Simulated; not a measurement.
Calculated with an electronic-structure code (gas phase, PBE0-D4/def2-TZVP geometries, no zero-point term in ΔE). CBS: MP2 limit from def2 TZ/QZ plus the TZ coupled-cluster correction, frozen cores. This one scheme is used for every species. Functionals use def2-TZVPP. One conformer a species, not always the lowest.

Consider the substitution at a C–C bond: `N#CCOCF` + `OBO` → `N#COBO` + `COCF`.

| level | ΔE (kJ/mol) |
| --- | --- |
| r2SCAN-D4 | 63.3 |
| r2SCAN | 63.1 |

**Question.** What does CCSD(T)/CBS give? (Estimate.)

**Answer.** Computed: +76.1 kJ/mol. The listed levels differ from it by -12.8, -13.0 kJ/mol.

Largest T1 diagnostic among the species: 0.015.

In def2-TZVPP, CCSD(T) changes the Hartree–Fock value by +8.3 kJ/mol (the triples alone add −0.3 kJ/mol) and MP2 changes it by +11.0 kJ/mol. From PBE to PBE0 (25 % exact exchange), in def2-TZVPP and without D4, ΔE moves by +3.0 kJ/mol.

CCSD(T)/CBS has its own doubt, a few kJ/mol and more with outer-core shells, so smaller differences from it don't rank the levels.

Wall-clock times of runs on species here (6 to 10 atoms): PBE0-D4/def2-TZVPP single point (4 runs), 1.4 to 4.9 s each; PBE0-D4/def2-TZVP vibrational analysis (2 runs), 52 to 87 s each. They ran on 2 to 4 threads of various AMD EPYC and Arm Neoverse processors. The hosts were shared with other jobs. The program was a development build.
